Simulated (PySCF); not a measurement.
Quadrupole couplings in In(NCMe)Cl3 (SMILES CC#[N]->[In]([Cl])([Cl])[Cl])

Geometry (Å), atoms numbered from 1 in this order:
```xyz
10

In    0.191    0.042   -2.545
N     0.084    0.014   -0.230
C    -0.013   -0.016    0.917
C    -0.142   -0.056    2.355
H    -1.206   -0.119    2.626
H     0.289    0.856    2.791
H     0.386   -0.936    2.749
Cl    2.516    0.065   -2.823
Cl   -0.999    2.021   -2.913
Cl   -0.981   -1.947   -2.921
```

Level of theory for the field gradients with picture change: PBE0/pcSseg-1 (x2c-TZVPall-2c with s functions decontracted on In), two-component X2C with spin–orbit coupling (screened-nuclear two-electron part), isolated molecule, Gaussian nuclear model, PBE0-D3(BJ)/def2-SVP geometry (PySCF 2.14.0).

Quadrupole moments (barn): 115In 0.77, 35Cl -0.08165, 14N 0.02044.

Q: Give Vzz, the asymmetry η and eQq/h.

A: 
| nucleus | atoms | Vzz (au) | η | eQq/h (MHz) |
| --- | --- | --- | --- | --- |
| 115In | In1 | 2.503 | 0.03 | 452.8 |
| 35Cl | Cl8/Cl9/Cl10 | 2.200 | 0.07 | -42.2 |
| 14N | N2 | -0.563 | 0.00 | -2.70 |

Q: Where would the pure NQR of 35Cl at Cl8/Cl9/Cl10 lie?

A: I = 3/2: ν = ½|eQq/h|(1 + η²/3)^½ = 21 MHz, an estimate for the free molecule; solids mostly lie some per cent lower.

Q: What do the heavy atoms' gradients become without picture change?

A: 
```csv
atoms,with picture change,without
In1,2.503,2.774
```

Vzz in au. Without picture change the untransformed operator acts on decoupled orbitals, whose amplitude near the nucleus is too large.

The PySCF run behind this (10 atoms in its input) needed 2.8 min of wall time on one thread of AMD EPYC 9R14, with a peak memory of 1.6 GiB. The host was shared with other jobs.
